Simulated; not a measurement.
Species: At52+. Configuration: [Ar] 3d10 4s2 4p3. All-electron calculation, non-relativistic Kohn-Sham, TPSS, spin-polarised, spherical densities, point nucleus; open shells are filled with parallel spins first (spin-orbit coupling, left out, can overturn this in heavy ions); meta-GGA in the generalised Kohn-Sham scheme; relativity is left out, which matters for an element this heavy. Program: a radial shooting solver on a logarithmic mesh with Libxc functionals.

Radial electron density D(r) = 4 pi r^2 rho(r):

r (bohr),D(r) (e/bohr),spin D(r)
0.0007532,2.780,0.0000245
0.0009576,4.339,0.0000507
0.001217,6.709,0.000111
0.001535,10.11,0.000247
0.001952,15.22,0.000583
0.002481,22.48,0.00140
0.003154,32.42,0.00338
0.004009,45.32,0.00810
0.005097,60.96,0.0192
0.006479,78.11,0.0443
0.008237,94.27,0.0991
0.01039,105.6,0.207
0.01321,109.9,0.421
0.01679,106.6,0.795
0.02134,101.2,1.36
0.02713,103.6,2.02
0.03449,120.3,2.46
0.04384,143.3,2.16
0.05574,151.9,0.972
0.07029,137.3,-0.00392
0.08936,119.6,1.11
0.1136,125.7,4.12
0.1444,134.5,4.45
0.1836,103.4,0.727
0.2334,52.88,1.64
0.2967,29.74,9.86
0.3771,21.74,11.8
0.4756,9.379,5.45
0.6046,1.551,0.912
0.7686,0.08184,0.0491
0.9771,0.001068,0.000658

D(r) has 3 maxima, at r = 0.0132, 0.0536, 0.139 bohr, and minima at 0.0231, 0.0953 bohr, inside which lie 1.94, 11.43 electrons.

The calculation behind this needed 0.13 s on one thread (processor not recorded).
